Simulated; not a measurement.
Values are calculated unless marked as measured or tabulated.
Problem. The mean radii <r> (bohr) of the occupied orbitals of an atom or ion are listed with their occupations. Code: a radial shooting solver on a logarithmic mesh with Libxc functionals. Model: scalar-relativistic Kohn-Sham, LDA (Slater exchange, Perdew-Wang correlation), spin-unpolarised, spherical densities, finite nucleus; Fermi nuclear charge, rms radius of each element as measured or else 0.836 A^(1/3) + 0.57 fm.

| orbital | occ. | <r> |
|---|---|---|
| 1s | 2 | 0.01241 |
| 2s | 2 | 0.05202 |
| 2p | 6 | 0.04937 |
| 3s | 2 | 0.1344 |
| 3p | 6 | 0.1401 |
| 3d | 10 | 0.1279 |
| 4s | 2 | 0.2891 |
| 4p | 6 | 0.3142 |
| 4d | 10 | 0.3248 |
| 4f | 14 | 0.3156 |
| 5s | 2 | 0.5886 |
| 5p | 6 | 0.6657 |
| 5d | 10 | 0.7692 |
| 6s | 2 | 1.270 |
| 6p | 6 | 1.551 |
| 5f | 8 | 1.080 |

Name the element and its charge.

Solution. Z = 98, californium, charge +4: Cf4+ in [Rn] 5f8. The 1s radius gives Z: for a bare nucleus <r> = (2 gamma + 1)/(2Z) with gamma = sqrt(1 - (Z/c)^2), 0.01223 bohr for Z = 98, and screening makes it slightly larger (0.01241 here). The occupations add up to 94, and the charge is Z minus that.

Run time: the calculation behind this needed 0.18 s of wall time on one thread (processor not recorded).
